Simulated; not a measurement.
Reaction (redistribution): `[F][Zn][BH][SiH3]` + `BOC(F)Cl` → `[F][Zn][Cl]` + `BOC(F)B[SiH3]`

Isolated molecules relaxed with PBE0-D4/def2-TZVP; ΔE leaves out vibrations. CBS: MP2 limit from def2 TZ/QZ plus the TZ coupled-cluster correction, frozen cores. DFT in def2-TZVPP. Scalar relativity is left out up to krypton. Each species was taken in one conformer, which may not be the lowest.

Question: Is it downhill or uphill in electronic energy at CCSD(T)/CBS, and by how much? (Best estimate.)

Answer: Computed: Downhill: ΔE = -159.2 kJ/mol.

Question: What do these levels give: PBE-D4, ωB97M-V, B2PLYP, SCS-MP2/def2-TZVPP, CCSD/def2-TZVPP, SCS-MP2/def2-QZVPP? (Estimate.)

Answer: Computed: PBE-D4 -127.8, ωB97M-V -147.4, B2PLYP -149.6, SCS-MP2/def2-TZVPP -155.0, CCSD/def2-TZVPP -157.1, SCS-MP2/def2-QZVPP -161.4 kJ/mol.

Largest T1 diagnostic among the species: 0.016.

From PBE to PBE0 (25 % exact exchange), in def2-TZVPP and without D4, ΔE moves by −14.0 kJ/mol. In def2-TZVPP, CCSD(T) changes the Hartree–Fock value by +33.9 kJ/mol (the triples alone add +5.7 kJ/mol) and MP2 changes it by +34.0 kJ/mol.

Wall-clock times of runs on species here (3 to 13 atoms): PBE-D4/def2-TZVPP single point (4 runs), 0.85 to 3.9 s each; CCSD(T)/def2-TZVPP single point (2 runs), 2.7 to 19 min each. They ran on 2 to 4 threads of Arm Neoverse N1 or Arm Neoverse V1. The hosts were shared, so the times are rough. The program was a development build.
